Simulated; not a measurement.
Consider the substitution at a C–B bond: `O=CBO[SiH3]` + `OC[SiH2]S` → `O=COC[SiH2]S` + `BO[SiH3]`.

Program: an electronic-structure code. Geometries: PBE0-D4/def2-TZVP. ΔE: electronic, gas phase. CBS: MP2 limit from def2 TZ/QZ plus the TZ coupled-cluster correction, frozen cores. DFT in def2-TZVPP. B3LYP here is the variant with VWN-RPA as its local correlation; programs differ in this. One conformer a species, not always the lowest.

`O=CBO[SiH3]`:

```xyz
10

O     0.267   -0.409    1.649
C     1.051   -0.978    0.919
B     0.956   -0.720   -0.671
O     0.004    0.117   -1.080
Si   -1.180    1.015   -0.299
H     1.808   -1.656    1.370
H     1.688   -1.240   -1.465
H    -0.576    2.022    0.601
H    -2.149    0.133    0.387
H    -1.870    1.716   -1.411
```

`OC[SiH2]S`:

Z-matrix (Å, degrees):
```
C
Si 1 1.886
O 1 1.420 2 107.3
H 1 1.100 2 109.2 3 121.3
H 1 1.098 2 109.0 3 -121.3
S 2 2.134 1 109.7 3 58.2
H 2 1.486 1 109.2 3 -64.7
H 2 1.486 1 110.1 3 175.0
H 3 0.960 1 109.0 2 -177.0
H 6 1.346 2 92.2 1 -48.3
```

`O=COC[SiH2]S`:

Z-matrix (Å, degrees):
```
C
Si 1 1.892
O 1 1.438 2 111.1
H 1 1.093 2 110.5 3 122.3
H 1 1.091 2 110.4 3 -117.3
S 2 2.140 1 105.6 3 -169.6
H 2 1.483 1 109.3 3 -47.7
H 2 1.485 1 110.6 3 72.5
C 3 1.332 1 116.1 2 91.0
H 6 1.342 2 94.0 1 -147.0
O 9 1.196 3 126.0 1 0.2
H 9 1.099 3 108.9 1 179.9
```

`BO[SiH3]`:

```xyz
8

B    -0.759    0.279   -1.338
O     0.195   -0.347   -0.624
Si    0.627   -0.267    0.975
H    -1.493    1.069   -0.800
H    -0.848    0.024   -2.505
H    -0.245    0.698    1.692
H     2.042    0.166    1.044
H     0.482   -1.623    1.555
```

(1) Is it downhill or uphill in electronic energy at CCSD(T)/CBS, and by how much? (Estimate.)

(2) What do these levels give: PBE0-D4, B3LYP-D4, B2PLYP, PBE, PBE0, B3LYP, HF/def2-TZVPP, SCS-MP2/def2-TZVPP, HF/def2-QZVPP, SCS-MP2/def2-QZVPP, HF/CBS(def2), CCSD/CBS(def2)? (Estimate.)

Largest T1 diagnostic among the species: 0.015.

Results:

(1) The program gave: Downhill: ΔE = -9.4 kcal/mol.

(2) The calculation gave: PBE0-D4 -11.4, B3LYP-D4 -11.4, B2PLYP -11.7, PBE -12.2, PBE0 -11.6, B3LYP -12.0, HF/def2-TZVPP -12.7, SCS-MP2/def2-TZVPP -10.7, HF/def2-QZVPP -12.8, SCS-MP2/def2-QZVPP -10.2, HF/CBS(def2) -12.8, CCSD/CBS(def2) -9.0 kcal/mol.

In def2-TZVPP, CCSD(T) changes the Hartree–Fock value by +2.5 kcal/mol (the triples alone add −0.4 kcal/mol) and MP2 changes it by +1.7 kcal/mol.

Wall-clock times of runs on species here (8 to 12 atoms): PBE0-D4/def2-TZVPP single point (4 runs), 1 to 2.7 s each on 2 to 4 threads, plus one NVIDIA H100 GPU for one of the runs; MP2/def2-QZVPP single point (4 runs), 4.2 to 18 s each on 2 to 4 threads, plus one NVIDIA H100 GPU for one of the runs; PBE0-D4/def2-TZVP relaxation (4 runs), 10 to 39 s each on 2 to 4 threads, plus one NVIDIA H100 GPU for one of the runs; PBE0-D4/def2-TZVP vibrational analysis (3 runs), 25 s to 1.9 min each on 4 threads. They ran on AMD EPYC 7R13 or Arm Neoverse V2 (where recorded). Some hosts and some GPUs were shared, so the times are rough. The program was a development build.
